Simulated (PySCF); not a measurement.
## Do core-level shifts follow atomic charges?

C₄H₇NOSi.
Structure used (PBE0-D3(BJ)/def2-SVP), in Å, numbered top down from 1:
```xyz
14
C4H7NOSi angstrom
C      3.0686    0.9285    0.4639
C      2.3094    0.0265    1.0890
O      0.9667   -0.0945    1.0067
Si    -0.0950    0.8536    0.1174
C     -1.7711    0.0874    0.5408
C     -2.8660    0.7656   -0.1196
N     -3.7153    1.3313   -0.6674
H      4.1486    0.9206    0.6145
H      2.6554    1.6898   -0.2044
H      2.7421   -0.7282    1.7542
H     -0.0382    2.2744    0.5588
H      0.1849    0.7422   -1.3407
H     -1.7551   -0.9757    0.2505
H     -1.9053    0.1275    1.6340
```

Binding energies: delta-SCF UKS SCAN, pcX-2 on the ionised atom, pcseg-1 elsewhere, spin-free X2C in PySCF. Charges: PBE0/pcSseg-1 ground-state density, for the ionised atom.

```tsv
atom	environment	C 1s (eV)	Mulliken (e)	IAO (e)	Hirshfeld (e)	ESP (e)
C1	terminal =CH2 carbon	290.36	-0.314	-0.404	-0.143	-0.594
C5	sp3 carbon bound to silicon	292.05	-0.518	-0.588	-0.128	-0.712
C6	nitrile carbon	292.43	+0.038	+0.135	+0.077	+0.481
C2	vinylic carbon bearing oxygen	292.61	+0.144	+0.073	+0.032	+0.095
```

Q: How well does each charge scheme correlate with the binding energies over these sites?

A: Hirshfeld: r = 0.75, slope 6.9 eV per e; ESP: r = 0.63, slope 1.1 eV per e; IAO: r = 0.57, slope 1.7 eV per e; Mulliken: r = 0.53, slope 1.8 eV per e. Hirshfeld charges have the highest r, on only 4 points.

Q: The point-charge model writes a binding energy as kq + V + constant, with V the potential of the other atoms' charges at the site. What does it give with the IAO charges?

A: V = Σ 14.40 eV Å × q/r over all other atoms: +5.12 eV at C1, +8.84 eV at C5, -3.93 eV at C6, -3.06 eV at C2. Fitting binding energy − V to q gives k = 19.2 eV per e and leaves an rms residual of 0.57 eV, against 0.73 eV for the fit on q alone. The model has no term for differences in relaxation between sites.

Spin contamination (⟨S²⟩ against 0.75 for a pure doublet) is marked for C 1s of C6 (0.88) and C 1s of C2 (0.85), which makes these values less certain. The structure is a single PBE0-D3(BJ)/def2-SVP conformer in the gas phase; no vibrational or solvent corrections.

Cost: of two timed runs behind this (inputs of 14 atoms), the shorter took 34 s of wall time and the longer 2.1 min, on one thread of Arm Neoverse N1. For example: PBE0/pcSseg-1 NMR shielding, 34 s. The hosts were shared, so the times are rough.
